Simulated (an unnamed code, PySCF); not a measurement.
C₆H₆O, SMILES C#CCC1=CCO1. Atoms are numbered in the order given.

```xyz
13

C      2.8277     1.0501    -0.3311
C      2.0042     0.1984    -0.0851
C      1.0057    -0.8317     0.2126
C     -0.3977    -0.3221     0.2107
C     -1.4462    -0.1970     1.0450
C     -2.1836     0.4127    -0.1245
O     -0.9694     0.2153    -0.9271
H      3.5555     1.8075    -0.5522
H      1.0879    -1.6435    -0.5336
H      1.2061    -1.2820     1.1985
H     -1.6659    -0.4184     2.0850
H     -3.0241    -0.1562    -0.5532
H     -2.4322     1.4843    -0.0635
```

Geometry: B3LYP-D3(BJ)/def2-SVP. The structure was generated by enumeration, and PubChem lists no compound with its InChIKey, so it may never have been made. Other conformers were not sampled.

Two levels are set side by side: PBE-D3(BJ)/def2-SVP (unnamed code) and B3LYP-D3(BJ)/def2-SVP (unnamed code). Each level has its own optimised geometry; the coordinates shown are those of the second. Frequencies come from the Hessian of PySCF at each geometry. Differences are taken from unrounded values.

```tsv
quantity	B3LYP-D3(BJ)
mean bond length (Å)	1.265
bond C1–C2 (Å)	1.210
bond C2–C3 (Å)	1.465
bond C3–C4 (Å)	1.493
bond C4–C5 (Å)	1.346
bond C4–O7 (Å)	1.382
bond C5–C6 (Å)	1.511
bond C6–O7 (Å)	1.469
bond C1–H8 (Å)	1.073
bond C3–H9 (Å)	1.106
bond C3–H10 (Å)	1.102
bond C5–H11 (Å)	1.086
bond C6–H12 (Å)	1.102
bond C6–H13 (Å)	1.102
highest harmonic wavenumber (cm⁻¹)	3472
mean harmonic wavenumber (cm⁻¹)	1333
zero-point energy (kcal/mol)	62.87
```

Task: What does PBE-D3(BJ) give, and how far is it from B3LYP-D3(BJ)? (The exact figures need the calculation; the answer reports its results.)

Result: 
```csv
quantity,PBE-D3(BJ),PBE-D3(BJ) minus B3LYP-D3(BJ)
mean bond length (Å),1.272,0.007
bond C1–C2 (Å),1.221,0.011
bond C2–C3 (Å),1.464,-0.001
bond C3–C4 (Å),1.496,0.003
bond C4–C5 (Å),1.357,0.011
bond C4–O7 (Å),1.389,0.007
bond C5–C6 (Å),1.509,-0.002
bond C6–O7 (Å),1.476,0.007
bond C1–H8 (Å),1.081,0.007
bond C3–H9 (Å),1.114,0.009
bond C3–H10 (Å),1.110,0.008
bond C5–H11 (Å),1.093,0.008
bond C6–H12 (Å),1.111,0.009
bond C6–H13 (Å),1.110,0.009
highest harmonic wavenumber (cm⁻¹),3410,-63
mean harmonic wavenumber (cm⁻¹),1294,-39
zero-point energy (kcal/mol),61.03,-1.85
```

Exact exchange shortens and stiffens bonds; PBE has none. Differences between two approximate levels are no errors against the true value.
